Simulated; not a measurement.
Results of a calculation; reference values are marked as such.
Coulomb parameter of the 6d shell of the seaborgium ion Sg2+ in the model configuration [Rn] 5f14 6d2.5 7s1.5, as a second difference U = [E(n + 0.5) + E(n - 0.5) - 2 E(n)] / (0.5)^2 with all orbitals relaxed. "Bare": the charge of the atom changes with n. "Screened": the 7s shell takes up the change at fixed total charge, which measures U(6d,6d) + U(7s,7s) - 2 U(6d,7s). Level of theory: scalar-relativistic Kohn-Sham, PBE, spin-unpolarised, spherical densities, finite nucleus; Fermi nuclear charge, rms radius 5.97 fm (estimated from 0.836 A^(1/3) + 0.57 fm) (a radial shooting solver on a logarithmic mesh with Libxc functionals).

case                   configuration  E - E(n) (eV)
start          [Rn] 5f14 6d2.5 7s1.5          0.000
bare +0.5        [Rn] 5f14 6d3 7s1.5         -9.150
bare -0.5        [Rn] 5f14 6d2 7s1.5         11.642
screened +0.5      [Rn] 5f14 6d3 7s1          0.752
screened -0.5      [Rn] 5f14 6d2 7s2         -0.654

U(bare) = 9.965 eV, U(screened by 7s) = 0.392 eV, against the Slater integral F0(6d,6d) = 12.063 eV with frozen orbitals.

Time and hardware: 5 timed runs behind this took 0.27 to 0.35 s of wall time each (median 0.28 s), on one thread (processor not recorded).
